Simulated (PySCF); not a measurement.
C₆H₁₀FO (doublet state).
Numbering: `[CH3:1][O:2][C@H:3]([F:4])[C@@H:5]1[CH:6][CH2:7][CH2:8]1` (hydrogens: H9, H10, H11 on C1; H12 on C3; H13 on C5; H14 on C6; H15, H16 on C7; H17, H18 on C8)

Structure used (GFN2-xTB), in Å, numbered top down from 1:
```xyz
18
C6H10FO angstrom
C      2.991   -0.100    0.399
O      1.736    0.557    0.412
C      0.761   -0.055   -0.326
F      1.072    0.035   -1.684
C     -0.581    0.641   -0.079
C     -1.239    0.320    1.210
C     -2.423   -0.303    0.574
C     -1.794    0.013   -0.798
H      2.900   -1.119    0.791
H      3.643    0.487    1.042
H      3.404   -0.137   -0.612
H      0.700   -1.142   -0.130
H     -0.412    1.705   -0.280
H     -0.918    0.422    2.225
H     -3.378    0.195    0.771
H     -2.568   -1.368    0.785
H     -1.546   -0.860   -1.397
H     -2.358    0.713   -1.407
```

The geometry is computed with GFN2-xTB (gas phase). This method treats the open shell by occupation alone, without spin polarisation.

Take the most abundant isotopes and a rigid rotor. The values belong to one conformer with, in the numbering `[CH3:1][O:2][C@H:3]([F:4])[C@@H:5]1[CH:6][CH2:7][CH2:8]1`, C1–O2–C3–F4 -68°, O2–C3–C5–C6 -76°.

(1) What are A, B and C (MHz)?

(2) Classify the top.

(3) What does the inertial defect say?

(4) Give the other two planar moments, Paa and Pbb, and the rms extents of the mass along the axes.

(5) Estimate the classical rotational partition function at 50 K, 100 K and 500 K.

## Answers

(1) Ia = 117.70, Ib = 394.84, Ic = 474.29 u·Å²; 505379 MHz·u·Å²/I gives A = 4294, B = 1280, C = 1066 MHz.

(2) An asymmetric top: κ = (2 × 1280 − 4294 − 1066)/(4294 − 1066) = -0.87.

(3) Not planar: Δ = Ic − Ia − Ib = -38.25 u·Å². For a rigid frame Δ = −2 Σ m c², so Σ m c² = 19.12 u·Å² lies off the ab plane: 9.79 from hydrogen and 9.33 from heavier atoms. The atom farthest from that plane is 1.60 Å away.

(4) Paa = Σ m a² = (Ib + Ic − Ia)/2 = 375.71 and Pbb = Σ m b² = (Ia + Ic − Ib)/2 = 98.57 u·Å². With the mass M = 117.07 u, the rms extents √(P/M) along a, b and c are 1.79, 0.92, 0.40 Å.

(5) Point group C1, symmetry number σ = 1; q = (√π/σ)·√((kT/h)³/(ABC)), k/h = 20836.6 MHz/K: 24600 at 50 K, 69700 at 100 K, 779000 at 500 K.

For this open shell read J as N, the rotation without spin; fine and hyperfine splittings come on top. No frequency check. Constants of a rigid frame at the computed geometry: no zero-point averaging, no centrifugal distortion.

Timing: the calculation behind this (18 atoms in its input) needed 1.9 min of wall time on one thread (processor not recorded).
